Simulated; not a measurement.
## Molecular dynamics of CH$_{8}$BNSi

Input file:

```yaml
crystal:
  periodic: [false, false, false]
  atoms:
    - { symbol: B, position_ang: [-0.3012, -0.2351, -0.2591] }
    - { symbol: Si, position_ang: [0.8977, 0.7963, 1.3683] }
    - { symbol: "N", position_ang: [0.7585, -0.0658, -1.1157] }
    - { symbol: H, position_ang: [1.6409, 0.5565, -0.3473] }
    - { symbol: C, position_ang: [-1.6953, -0.8894, -0.5996] }
    - { symbol: H, position_ang: [2.1861, 0.0672, 1.4577] }
    - { symbol: H, position_ang: [1.1751, 2.1577, 0.8596] }
    - { symbol: H, position_ang: [0.5068, 1.0012, 2.7728] }
    - { symbol: H, position_ang: [1.0041, -0.2608, -2.0714] }
    - { symbol: H, position_ang: [-2.4361, -0.1137, -0.7933] }
    - { symbol: H, position_ang: [-2.0851, -1.4948, 0.2162] }
    - { symbol: H, position_ang: [-1.6515, -1.5191, -1.488] }
magnetization:
  spin_polarized: true
basis:
  gaussian: { orbitals: STO-3G }
hamiltonian:
  xc: { name: BHLYP }
md:
  timestep: 0.5
  n_steps: 150
  ensemble: nve
  temperature: 600.0
  initial_velocities: maxwell_boltzmann
  seed: 429867
```

Run as:

```bash
$ dft run input.yaml --threads 1 --pin off --max-ram 2048MiB --backend cpu --events-out ev --progress --plain --runs-dir out
```

It starts from a rough guess of a transition structure, not a stationary point.

Output, in part (one step line in 3, the closing report, with atoms numbered from 0):

```
md step     0: t =     0.00 fs  T =   600.0 K  F+E_penalty+E_count = -11074.96046640 eV  E_kin = 0.775560 eV  conserved = -11074.18490640 eV  (26 SCF iters)
md step     3: t =     1.50 fs  T =  1179.7 K  F+E_penalty+E_count = -11075.71435925 eV  E_kin = 1.524887 eV  conserved = -11074.18947227 eV  (28 SCF iters)
md step     6: t =     3.00 fs  T =  1721.5 K  F+E_penalty+E_count = -11076.46141593 eV  E_kin = 2.225164 eV  conserved = -11074.23625235 eV  (28 SCF iters)
md step     9: t =     4.50 fs  T =   973.3 K  F+E_penalty+E_count = -11075.42574898 eV  E_kin = 1.258054 eV  conserved = -11074.16769530 eV  (27 SCF iters)
md step    12: t =     6.00 fs  T =  1819.1 K  F+E_penalty+E_count = -11076.56572503 eV  E_kin = 2.351430 eV  conserved = -11074.21429494 eV  (27 SCF iters)
md step    15: t =     7.50 fs  T =  1108.6 K  F+E_penalty+E_count = -11075.61828154 eV  E_kin = 1.432982 eV  conserved = -11074.18529995 eV  (28 SCF iters)
md step    18: t =     9.00 fs  T =   943.5 K  F+E_penalty+E_count = -11075.40564626 eV  E_kin = 1.219527 eV  conserved = -11074.18611972 eV  (27 SCF iters)
md step    21: t =    10.50 fs  T =  1482.7 K  F+E_penalty+E_count = -11076.10561326 eV  E_kin = 1.916530 eV  conserved = -11074.18908302 eV  (28 SCF iters)
md step    24: t =    12.00 fs  T =  2186.1 K  F+E_penalty+E_count = -11077.05053409 eV  E_kin = 2.825708 eV  conserved = -11074.22482586 eV  (28 SCF iters)
md step    27: t =    13.50 fs  T =  1061.0 K  F+E_penalty+E_count = -11075.51980247 eV  E_kin = 1.371463 eV  conserved = -11074.14833923 eV  (28 SCF iters)
md step    30: t =    15.00 fs  T =  2232.6 K  F+E_penalty+E_count = -11077.12471905 eV  E_kin = 2.885843 eV  conserved = -11074.23887649 eV  (27 SCF iters)
md step    33: t =    16.50 fs  T =  1574.5 K  F+E_penalty+E_count = -11076.22131293 eV  E_kin = 2.035244 eV  conserved = -11074.18606899 eV  (27 SCF iters)
md step    36: t =    18.00 fs  T =  1183.3 K  F+E_penalty+E_count = -11075.71636313 eV  E_kin = 1.529550 eV  conserved = -11074.18681326 eV  (29 SCF iters)
md step    39: t =    19.50 fs  T =  1581.2 K  F+E_penalty+E_count = -11076.23245773 eV  E_kin = 2.043916 eV  conserved = -11074.18854197 eV  (28 SCF iters)
md step    42: t =    21.00 fs  T =  2386.9 K  F+E_penalty+E_count = -11077.29449338 eV  E_kin = 3.085262 eV  conserved = -11074.20923117 eV  (28 SCF iters)
md step    45: t =    22.50 fs  T =  1826.8 K  F+E_penalty+E_count = -11076.55007518 eV  E_kin = 2.361376 eV  conserved = -11074.18869923 eV  (27 SCF iters)
md step    48: t =    24.00 fs  T =  2394.6 K  F+E_penalty+E_count = -11077.33079531 eV  E_kin = 3.095247 eV  conserved = -11074.23554866 eV  (26 SCF iters)
md step    51: t =    25.50 fs  T =  2166.9 K  F+E_penalty+E_count = -11076.99183453 eV  E_kin = 2.800892 eV  conserved = -11074.19094261 eV  (26 SCF iters)
md step    54: t =    27.00 fs  T =  1739.8 K  F+E_penalty+E_count = -11076.43994722 eV  E_kin = 2.248927 eV  conserved = -11074.19102032 eV  (29 SCF iters)
md step    57: t =    28.50 fs  T =  1764.4 K  F+E_penalty+E_count = -11076.46903753 eV  E_kin = 2.280629 eV  conserved = -11074.18840839 eV  (27 SCF iters)
md step    60: t =    30.00 fs  T =  2298.2 K  F+E_penalty+E_count = -11077.17248138 eV  E_kin = 2.970657 eV  conserved = -11074.20182472 eV  (28 SCF iters)
md step    63: t =    31.50 fs  T =  1972.5 K  F+E_penalty+E_count = -11076.75534689 eV  E_kin = 2.549618 eV  conserved = -11074.20572840 eV  (26 SCF iters)
md step    66: t =    33.00 fs  T =  1902.4 K  F+E_penalty+E_count = -11076.68136118 eV  E_kin = 2.458998 eV  conserved = -11074.22236291 eV  (25 SCF iters)
md step    69: t =    34.50 fs  T =  1760.5 K  F+E_penalty+E_count = -11076.46724001 eV  E_kin = 2.275628 eV  conserved = -11074.19161200 eV  (28 SCF iters)
md step    72: t =    36.00 fs  T =  1587.4 K  F+E_penalty+E_count = -11076.24504776 eV  E_kin = 2.051841 eV  conserved = -11074.19320716 eV  (28 SCF iters)
md step    75: t =    37.50 fs  T =  1683.4 K  F+E_penalty+E_count = -11076.36428791 eV  E_kin = 2.175941 eV  conserved = -11074.18834680 eV  (27 SCF iters)
md step    78: t =    39.00 fs  T =  2315.0 K  F+E_penalty+E_count = -11077.19016866 eV  E_kin = 2.992409 eV  conserved = -11074.19775989 eV  (28 SCF iters)
md step    81: t =    40.50 fs  T =  2579.8 K  F+E_penalty+E_count = -11077.53859456 eV  E_kin = 3.334654 eV  conserved = -11074.20394015 eV  (27 SCF iters)
md step    84: t =    42.00 fs  T =  2380.7 K  F+E_penalty+E_count = -11077.28565179 eV  E_kin = 3.077242 eV  conserved = -11074.20840930 eV  (27 SCF iters)
md step    87: t =    43.50 fs  T =  2153.8 K  F+E_penalty+E_count = -11076.98066626 eV  E_kin = 2.783973 eV  conserved = -11074.19669335 eV  (28 SCF iters)
md step    90: t =    45.00 fs  T =  1908.4 K  F+E_penalty+E_count = -11076.66273740 eV  E_kin = 2.466808 eV  conserved = -11074.19592951 eV  (29 SCF iters)
md step    93: t =    46.50 fs  T =  1592.2 K  F+E_penalty+E_count = -11076.24534372 eV  E_kin = 2.058025 eV  conserved = -11074.18731877 eV  (29 SCF iters)
md step    96: t =    48.00 fs  T =  1849.4 K  F+E_penalty+E_count = -11076.58999769 eV  E_kin = 2.390554 eV  conserved = -11074.19944396 eV  (28 SCF iters)
md step    99: t =    49.50 fs  T =  1791.9 K  F+E_penalty+E_count = -11076.50937765 eV  E_kin = 2.316197 eV  conserved = -11074.19318050 eV  (28 SCF iters)
md step   102: t =    51.00 fs  T =  1893.5 K  F+E_penalty+E_count = -11076.67303083 eV  E_kin = 2.447587 eV  conserved = -11074.22544384 eV  (28 SCF iters)
md step   105: t =    52.50 fs  T =  1280.4 K  F+E_penalty+E_count = -11075.83894304 eV  E_kin = 1.655033 eV  conserved = -11074.18390992 eV  (28 SCF iters)
md step   108: t =    54.00 fs  T =  1377.5 K  F+E_penalty+E_count = -11075.98091637 eV  E_kin = 1.780495 eV  conserved = -11074.20042140 eV  (28 SCF iters)
md step   111: t =    55.50 fs  T =  1217.3 K  F+E_penalty+E_count = -11075.76395754 eV  E_kin = 1.573524 eV  conserved = -11074.19043360 eV  (29 SCF iters)
md step   114: t =    57.00 fs  T =  1288.9 K  F+E_penalty+E_count = -11075.86348663 eV  E_kin = 1.666003 eV  conserved = -11074.19748335 eV  (27 SCF iters)
md step   117: t =    58.50 fs  T =  1449.4 K  F+E_penalty+E_count = -11076.05873276 eV  E_kin = 1.873474 eV  conserved = -11074.18525901 eV  (28 SCF iters)
md step   120: t =    60.00 fs  T =  2101.0 K  F+E_penalty+E_count = -11076.93853144 eV  E_kin = 2.715722 eV  conserved = -11074.22280924 eV  (28 SCF iters)
md step   123: t =    61.50 fs  T =  1375.7 K  F+E_penalty+E_count = -11075.95785540 eV  E_kin = 1.778264 eV  conserved = -11074.17959139 eV  (28 SCF iters)
md step   126: t =    63.00 fs  T =  1335.3 K  F+E_penalty+E_count = -11075.92349203 eV  E_kin = 1.726045 eV  conserved = -11074.19744707 eV  (28 SCF iters)
md step   129: t =    64.50 fs  T =  1378.6 K  F+E_penalty+E_count = -11075.97273478 eV  E_kin = 1.781966 eV  conserved = -11074.19076905 eV  (27 SCF iters)
md step   132: t =    66.00 fs  T =  1600.5 K  F+E_penalty+E_count = -11076.26573941 eV  E_kin = 2.068770 eV  conserved = -11074.19696937 eV  (27 SCF iters)
md step   135: t =    67.50 fs  T =  1715.9 K  F+E_penalty+E_count = -11076.40985787 eV  E_kin = 2.217938 eV  conserved = -11074.19192016 eV  (28 SCF iters)
md step   138: t =    69.00 fs  T =  1675.9 K  F+E_penalty+E_count = -11076.37538758 eV  E_kin = 2.166205 eV  conserved = -11074.20918275 eV  (27 SCF iters)
md step   141: t =    70.50 fs  T =  1079.3 K  F+E_penalty+E_count = -11075.57575371 eV  E_kin = 1.395164 eV  conserved = -11074.18058939 eV  (28 SCF iters)
md step   144: t =    72.00 fs  T =  1396.4 K  F+E_penalty+E_count = -11076.00262059 eV  E_kin = 1.804976 eV  conserved = -11074.19764441 eV  (28 SCF iters)
md step   147: t =    73.50 fs  T =  1599.9 K  F+E_penalty+E_count = -11076.25776416 eV  E_kin = 2.067972 eV  conserved = -11074.18979170 eV  (27 SCF iters)
md step   150: t =    75.00 fs  T =  2063.5 K  F+E_penalty+E_count = -11076.85836756 eV  E_kin = 2.667329 eV  conserved = -11074.19103836 eV  (24 SCF iters)
Total energy: -11076.85850371 eV, -407.0670418468 hartree
Atom 0 at     0.108636    -0.003288    -0.357717 Å, force     0.055354    -0.521199     0.045857 eV/Å
Atom 1 at     0.614095     0.640794     1.397666 Å, force     1.973932     2.510142    -0.061288 eV/Å
Atom 2 at     0.704451    -0.082102    -1.619840 Å, force    -3.805379    -1.456826    -1.057566 eV/Å
Atom 3 at     1.658155     0.265664    -1.537274 Å, force     0.962814     0.005872    -2.206307 eV/Å
Atom 4 at    -1.254394    -0.674706    -0.052880 Å, force    -0.372199    -1.513254    -3.725004 eV/Å
Atom 5 at     1.063495    -0.446242     2.222819 Å, force    -0.331676     0.148673     0.156507 eV/Å
Atom 6 at     1.598597     1.725681     1.481269 Å, force     0.015233    -0.992006    -0.137226 eV/Å
Atom 7 at    -0.491124     1.403289     1.912759 Å, force    -0.249467    -0.795410     0.220679 eV/Å
Atom 8 at     0.147538    -0.519503    -2.595712 Å, force     3.530416     2.216073     4.512043 eV/Å
Atom 9 at    -1.855077    -0.444422    -0.982088 Å, force    -0.037423    -1.160344     1.440767 eV/Å
Atom 10 at    -1.760524    -0.291639     0.799030 Å, force    -0.644931    -0.013897     0.906106 eV/Å
Atom 11 at    -1.016722    -1.783610     0.035783 Å, force    -1.096675     1.572176    -0.094567 eV/Å
Dipole moment:     0.122775    -0.145049    -0.439685 e Å
```

The run went to its last step. The conserved energy stayed within 4.5 meV per atom of its start (net change -0.51 meV per atom), so there is no drift, though single steps change it by up to 60 meV in the whole system, a sign of fast motions only just resolved. The system heated up, since it started high on the potential surface and ran downhill. A run of 0.075 ps of so small a system gives no equilibrium averages. The orbitals stay closed-shell, which can raise the energy where a bond breaks towards radicals; this wasn't checked here. Limits of this set-up: minimal basis.

The step under study would form Si2–H4 and break B1–Si2, N3–H4. These pairs go: Si2–H4 1.88 → 3.14 Å, B1–Si2 2.27 → 1.94 Å, N3–H4 1.33 → 1.02 Å. In the last frame they stand as before the step (other bonds may differ from the relaxed reactants and products). It ends as one piece, CH8BNSi. Pairs count as bonded within 1.25 times the sum of covalent radii (0.12 Å more for H–H).

Last frame:

```xyz
12
Properties=species:S:1:pos:R:3
B 0.109 -0.003 -0.358
Si 0.614 0.641 1.398
N 0.705 -0.082 -1.620
H 1.658 0.266 -1.537
C -1.254 -0.675 -0.053
H 1.063 -0.446 2.223
H 1.599 1.726 1.481
H -0.491 1.403 1.913
H 0.147 -0.519 -2.596
H -1.855 -0.444 -0.982
H -1.760 -0.292 0.799
H -1.017 -1.784 0.036
```

Run time: 3.7 min on 1 thread of Intel(R) Xeon(R) 6975P-C (Granite Rapids) (shared host), peak memory 0.14 GiB.
